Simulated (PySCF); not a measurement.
**Substituent effects on chemical shifts**

Parent skeleton `[CH2:1]=[C:2]([C:3]#[N:4])[CH2:5][SiH3:6]`; one hydrogen on atom 6 is replaced by X. Hydrogens on one atom are averaged.

One conformer, non-relativistic, rapidly exchanging positions averaged, in vacuum. Coordinates at the GFN2-xTB level; GIAO PBE0/pcSseg-1 shieldings; PySCF 2.14.0 with density-fitted response routines.

Chemical shifts δ = σref − σ; TMS for 13C, 29Si, 1H; 15N vs NH3, all at this level.

Parent (X = H): C1 136.0, C2 129.1, C3 123.7, N4 317.1, C5 22.0, Si6 -64.9, H(C1) 6.00, H(C5) 1.97, H(Si6) 4.00 ppm. Effects are Δδ = δ(X) − δ(H), positive for deshielding.

Known members:
```tsv
X	C1	C2	C3	N4	C5	Si6	H(C1)	H(C5)	H(Si6)
CH2OCH3	+0.9	+0.1	+2.3	-6.0	-0.8	+29.3	+0.03	+0.11	+0.16
COOH	+6.2	-5.5	+0.3	-1.9	+0.3	+5.8	+0.33	+0.16	+0.58
C2H5	-0.1	+0.4	+1.8	-1.1	+2.8	+39.0	-0.01	-0.09	+0.09
NHCHO	-2.8	+1.5	-0.5	+2.7	+2.8	+19.2	-0.09	-0.02	+1.03
Cl	+3.8	-5.5	-0.1	-0.7	+8.0	+46.1	+0.14	+0.05	+1.15
```

Four more derivatives gave (Δδ, ppm):
| compound | C1 | C2 | C3 | N4 | C5 | Si6 | H(C1) | H(C5) | H(Si6) |
| --- | --- | --- | --- | --- | --- | --- | --- | --- | --- |
| 1 | +2.7 | -6.2 | -0.3 | +2.1 | +6.9 | +71.2 | +0.09 | +0.39 | +1.22 |
| 2 | +1.1 | -2.4 | -0.1 | +0.9 | +1.6 | +10.5 | +0.04 | +0.27 | +0.46 |
| 3 | +5.6 | -5.3 | +0.3 | -2.2 | -0.7 | -1.3 | +0.20 | +0.10 | +0.45 |
| 4 | -0.1 | -1.1 | +0.3 | -0.8 | +4.1 | +19.3 | -0.01 | +0.02 | +0.50 |

Question: Their substituents are COCH3, COOCH3, F, vinyl. Which is which?

Answer: 1: X = F (C=C(C#N)C[SiH2]F); 2: X = COOCH3 (C=C(C#N)C[SiH2]C(=O)OC); 3: X = COCH3 (C=C(C#N)C[SiH2]C(C)=O); 4: X = vinyl (C=C[SiH2]CC(=C)C#N).

Experimental scales use liquid or dissolved standards, which lie at an offset from isolated NH3 (liquid NH3: subtract about 20 ppm). Unscaled 15N shifts of sp2 nitrogen come out 20 to 40 ppm too high even then.

Time and hardware: 10 timed runs behind this (PBE0/pcSseg-1 NMR shielding; inputs of 13 to 20 atoms) took 18 to 45 s of wall time each (median 33 s), on one thread of Arm Neoverse V1 or Arm Neoverse V2. The hosts were shared with other jobs.
